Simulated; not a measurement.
Two isomers of C3H10BN: A = `BCC(C)N`, B = `BNC(C)C`.

Calculated with an electronic-structure code (gas phase, PBE0-D4/def2-TZVP geometries, no zero-point term in ΔE). CCSD(T)/CBS adds triple-zeta CCSD(T) − MP2 to the extrapolated MP2 energy (def2 sets, frozen cores). Functionals use def2-TZVPP. B3LYP here is the variant with VWN-RPA as its local correlation; programs differ in this. One conformer a species, not always the lowest.

Q: Which isomer does CCSD(T)/CBS put lower? Give the gap. (An estimate is asked.)

A: Computed: B, by 157.6 kJ/mol.

Q: Give E(B) − E(A) in kJ/mol with ωB97M-V, MP2/def2-TZVPP, PBE0-D4, r2SCAN-D4, HF/def2-TZVPP, B2PLYP, B3LYP. (Estimate.)

A: Computed: ωB97M-V -157.3, MP2/def2-TZVPP -161.1, PBE0-D4 -157.6, r2SCAN-D4 -159.2, HF/def2-TZVPP -154.1, B2PLYP -162.6, B3LYP -162.9. None reverses the order clearly.

Largest T1 diagnostic: 0.011.

In def2-TZVPP, CCSD(T) changes the Hartree–Fock value by −5.4 kJ/mol (the triples alone add −1.7 kJ/mol) and MP2 changes it by −7.1 kJ/mol.

Wall times of runs on species here (15 atoms): PBE0-D4/def2-TZVPP single point (2 runs), 2.7 to 3.8 s each; CCSD(T)/def2-TZVPP single point (2 runs), 11 to 17 min each. They ran on 4 threads of Arm Neoverse V1 or Arm Neoverse V2. The hosts were shared with other jobs. The program was a development build.
